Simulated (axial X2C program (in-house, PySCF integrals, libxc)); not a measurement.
# Low determinants of Fm

Computed with an axial X2C code built on PySCF integrals, basis dyall-v3z (cores contracted in-house), spin-free (one-electron X2C) and two-component (2c, atomic mean-field Coulomb and Gaunt terms). Energies in eV from the lowest row of each column (rows without correlated energies are left out; n/a marks j-coupled starts, which PBE0 does not hold); electrons by l are Mulliken totals of the Hartree–Fock solution, and PBE0 can relax to another configuration under the same block occupation. Coupled cluster uses truncated natural virtuals with an MP2 remainder. Frozen shells in the correlated columns: 5 s, 4 p, 3 d, 1 f.

Spin-free determinants:

| electrons by l | M_S, M_L | HF | MP2 | PBE0 |
| --- | --- | --- | --- | --- |
| s14 p30 d30 f26 | 1, 5 | 0.00 | 0.00 | 0.27 |
| s14 p30 d30 f26 | 1, 4 | 0.05 | 0.04 | 0.02 |
| s14 p30 d30 f26 | 1, 2 | 0.17 | 0.14 | 0.01 |
| s14 p30 d30 f26 | 1, 3 | 0.26 | 0.19 | 0.00 |
| s14 p30 d30 f26 | 1, 0 | 0.27 | 0.24 | 0.14 |
| s14 p30 d30 f26 | 1, 3 | 0.49 | 0.35 | 0.23 |
| s14 p30 d30 f26 | 1, 2 | 0.49 | 0.36 | 0.13 |
| s14 p30 d30 f26 | 0, 3 | 0.76 | 0.63 | 0.39 |

Two-component determinants:

| electrons by l | 2M_J | HF | MP2 | PBE0 |
| --- | --- | --- | --- | --- |
| s14 p30 d30 f26 | 12 | 0.00 | 0.00 | 0.16 |
| s14 p30 d30 f26 | 10 | 0.14 | 0.11 | 0.00 |
| s14 p30 d30 f26 | 6 | 0.25 | 0.20 | 0.12 |
| s14 p30 d30 f26 | 8 | 0.33 | 0.24 | 0.07 |
| s14 p30 d30 f26 | 2 | 0.37 | 0.30 | 0.44 |
| s14 p30 d30 f26 | 8 | 0.45 | 0.32 | 0.21 |
| s14 p30 d30 f26 | 6 | 0.47 | 0.34 | 0.18 |
| s14 p30 d30 f26 | 4 | 0.95 | 0.72 | 0.42 |

Tabulated ground level (NIST Atomic Spectra Database, from theory): J = 6; in such heavy atoms levels mix terms and configurations.

Single determinants need not be terms or J levels, so several rows can belong to one term; PBE0 has no current term and treats spin collinearly, and Hartree–Fock breaks spherical symmetry, which spreads rows that should be degenerate. The search is wide but not exhaustive and can miss a configuration; gaps between s and d configurations can be off by some tenths of an eV with this basis and core.

The run took 3.5 min on 1 thread of Arm Neoverse V1, with other jobs on the host.
